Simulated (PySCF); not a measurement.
C4H5, charge +1, singlet, geometry from GFN2-xTB (a state made from the parent by changing its charge); CCSD(T)/6-31G in PySCF.

Input for PySCF:
```python
from pyscf import gto, scf, cc

mol = gto.Mole()
mol.atom = '''
    C    -1.728995    0.636489   -0.054494
    C    -0.576655    0.187998    0.185136
    C     0.669524   -0.300407    0.472681
    C     1.591701   -0.520324   -0.499252
    H    -2.595569    0.016892   -0.270787
    H    -1.984917    1.692840   -0.070609
    H     0.893417   -0.506518    1.515307
    H     1.381736   -0.319412   -1.540836
    H     2.571881   -0.906340   -0.257496
'''
mol.basis = '6-31g'
mol.charge = 1
mol.spin = 0
mol.verbose = 4
mol.build()

mf = scf.RHF(mol)
mf.kernel()

mycc = cc.CCSD(mf)
mycc.conv_tol = 1e-5
mycc.kernel()
et = mycc.ccsd_t()
print('E(CCSD(T)) = %.10f' % (mycc.e_tot + et))
```

Write the output that PySCF gives for this input, abridged.


```
PySCF version 2.14.0

[INPUT] verbose = 4
[INPUT] num. atoms = 9
[INPUT] num. electrons = 28
[INPUT] charge = 1
[INPUT] spin (= nelec alpha-beta = 2S) = 0
[INPUT] symmetry False subgroup None
[INPUT] Mole.unit = angstrom
[INPUT] Symbol           X                Y                Z      unit          X                Y                Z       unit  Magmom
[INPUT]  1 C     -1.728995000000   0.636489000000  -0.054494000000 AA   -3.267327020742   1.202789891298  -0.102978735432 Bohr   0.0
[INPUT]  2 C     -0.576655000000   0.187998000000   0.185136000000 AA   -1.089720018361   0.355264731966   0.349856335797 Bohr   0.0
[INPUT]  3 C      0.669524000000  -0.300407000000   0.472681000000 AA    1.265216993823  -0.567686955902   0.893237634286 Bohr   0.0
[INPUT]  4 C      1.591701000000  -0.520324000000  -0.499252000000 AA    3.007878962196  -0.983269856038  -0.943449547141 Bohr   0.0
[INPUT]  5 H     -2.595569000000   0.016892000000  -0.270787000000 AA   -4.904914547411   0.031921253696  -0.511713268093 Bohr   0.0
[INPUT]  6 H     -1.984917000000   1.692840000000  -0.070609000000 AA   -3.750949509993   3.199003972709  -0.133431671929 Bohr   0.0
[INPUT]  7 H      0.893417000000  -0.506518000000   1.515307000000 AA    1.688313445031  -0.957180297162   2.863515224636 Bohr   0.0
[INPUT]  8 H      1.381736000000  -0.319412000000  -1.540836000000 AA    2.611102616452  -0.603601200900  -2.911758042870 Bohr   0.0
[INPUT]  9 H      2.571881000000  -0.906340000000  -0.257496000000 AA    4.860150714973  -1.712734375738  -0.486596918171 Bohr   0.0

nuclear repulsion = 97.1407784312672
number of shells = 30
number of NR pGTOs = 108
number of NR cGTOs = 46
basis = 6-31g
ecp = {}

******** <class 'pyscf.scf.hf.RHF'> ********
method = RHF
initial guess = minao
damping factor = 0
level_shift factor = 0
DIIS = <class 'pyscf.scf.diis.CDIIS'>
diis_start_cycle = 1
diis_space = 8
diis_damp = 0
SCF conv_tol = 1e-09
SCF conv_tol_grad = None
SCF max_cycles = 50
direct_scf = True
direct_scf_tol = 1e-13
Set gradient conv threshold to 3.16228e-05
Initial guess from minao.
init E= -155.087210603962
  HOMO = -0.277120262688038  LUMO = -0.0834381945114735  gap/eV = 5.27036
cycle= 1 E= -153.894232207559  delta_E= 1.19  |g|= 0.458  |ddm|= 2.66
  HOMO = -0.695678479867869  LUMO = -0.278887916901426  gap/eV = 11.34145
cycle= 2 E= -153.967635613184  delta_E= -0.0734  |g|= 0.182  |ddm|= 0.931
  HOMO = -0.634710980240649  LUMO = -0.200997798683178  gap/eV = 11.80194
cycle= 3 E= -153.977273869331  delta_E= -0.00964  |g|= 0.06  |ddm|= 0.203
  HOMO = -0.637394351646115  LUMO = -0.197942242918126  gap/eV = 11.95810
cycle= 4 E= -153.978940921429  delta_E= -0.00167  |g|= 0.0252  |ddm|= 0.109
  HOMO = -0.638568668130555  LUMO = -0.197964636678988  gap/eV = 11.98945
cycle= 5 E= -153.979207195312  delta_E= -0.000266  |g|= 0.00771  |ddm|= 0.032
  HOMO = -0.637844746674645  LUMO = -0.196385133860613  gap/eV = 12.01273
cycle= 6 E= -153.979268299489  delta_E= -6.11e-05  |g|= 0.0028  |ddm|= 0.0214
  HOMO = -0.637765056121204  LUMO = -0.196075522514806  gap/eV = 12.01898
cycle= 7 E= -153.979272659309  delta_E= -4.36e-06  |g|= 0.000721  |ddm|= 0.00627
  HOMO = -0.637694772201427  LUMO = -0.195976614571951  gap/eV = 12.01976
cycle= 8 E= -153.979272991162  delta_E= -3.32e-07  |g|= 0.000125  |ddm|= 0.00184
  HOMO = -0.63769509684108  LUMO = -0.195980882512515  gap/eV = 12.01966
cycle= 9 E= -153.979272998437  delta_E= -7.28e-09  |g|= 2.96e-05  |ddm|= 0.000268
  HOMO = -0.63768742147018  LUMO = -0.195981282313818  gap/eV = 12.01944
cycle= 10 E= -153.979272998969  delta_E= -5.31e-10  |g|= 1.56e-05  |ddm|= 7.44e-05
  HOMO = -0.637688886655488  LUMO = -0.195981364848721  gap/eV = 12.01947
Extra cycle  E= -153.979272999068  delta_E= -9.89e-11  |g|= 5.65e-06  |ddm|= 3.29e-05
converged SCF energy = -153.979272999068

******** <class 'pyscf.cc.ccsd.CCSD'> ********
CC2 = 0
CCSD nocc = 14, nmo = 46
max_cycle = 50
direct = 0
conv_tol = 1e-05
conv_tol_normt = 1e-05
diis_space = 6
diis_start_cycle = 0
diis_start_energy_diff = 1e+09
Init t2, MP2 energy = -154.31162514081  E_corr(MP2) -0.332352141742426
Init E_corr(CCSD) = -0.33235214176291
cycle = 1  E_corr(CCSD) = -0.351324607925417  dE = -0.0189724662  norm(t1,t2) = 0.0684246
cycle = 2  E_corr(CCSD) = -0.364364829798652  dE = -0.0130402219  norm(t1,t2) = 0.0270975
cycle = 3  E_corr(CCSD) = -0.369076859321574  dE = -0.00471202952  norm(t1,t2) = 0.0141417
cycle = 4  E_corr(CCSD) = -0.37129316855534  dE = -0.00221630923  norm(t1,t2) = 0.00518016
cycle = 5  E_corr(CCSD) = -0.371074208881317  dE = 0.000218959674  norm(t1,t2) = 0.00171955
cycle = 6  E_corr(CCSD) = -0.370988884609671  dE = 8.53242716e-05  norm(t1,t2) = 0.000631785
cycle = 7  E_corr(CCSD) = -0.371009527568742  dE = -2.06429591e-05  norm(t1,t2) = 0.000298626
cycle = 8  E_corr(CCSD) = -0.371014682561239  dE = -5.1549925e-06  norm(t1,t2) = 8.61738e-05
cycle = 9  E_corr(CCSD) = -0.371013174428708  dE = 1.50813253e-06  norm(t1,t2) = 3.47788e-05
cycle = 10  E_corr(CCSD) = -0.371013427444159  dE = -2.53015451e-07  norm(t1,t2) = 1.30037e-05
cycle = 11  E_corr(CCSD) = -0.371013253898529  dE = 1.7354563e-07  norm(t1,t2) = 4.09638e-06
CCSD converged
E(CCSD) = -154.350286252966  E_corr = -0.371013253898529
CCSD(T) correction = -0.0138625436511105
E(CCSD(T)) = -154.3641487966
```
